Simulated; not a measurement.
Lewis adduct: BFH2 (SMILES BF) (first 4 atoms) with NH3 (SMILES N); geometry from B3LYP-D3(BJ)/def2-TZVP.
(charge 0, multiplicity 1):
```xyz
8

B     -0.12648    -0.37308     1.43734
F      0.93690     0.37918     0.92207
H     -1.22101     0.09350     1.20950
H     -0.02571    -1.56617     1.25309
N      0.05793    -0.19655     3.09406
H      0.00768     0.78687     3.34807
H      0.96514    -0.55220     3.38493
H     -0.66639    -0.70057     3.59765
```

Interaction energies are E(AB) − E(A) − E(B) at the monomers' geometry in the complex; basis-set methods are counterpoise corrected.

Correlated levels freeze the cores. CBS(a, b) extrapolates the correlation energy as X⁻³ and adds the Hartree–Fock energy of set b.

The values were computed with an electronic-structure code (Gaussian basis) for Hartree–Fock, density functionals and correlated methods. Values without a source in brackets are computed.

What is the computed interaction energy (HF/aug-cc-pVTZ)?

-1416 meV

Give the interaction energy at the level MP2/CBS(aug-cc-pVTZ, aug-cc-pVQZ) + ΔCCSD(T)/aug-cc-pVDZ.

-1637 meV

What is the computed interaction energy (SCS-MP2/aug-cc-pVQZ)?

-1570 meV

The program is a first-principles code.
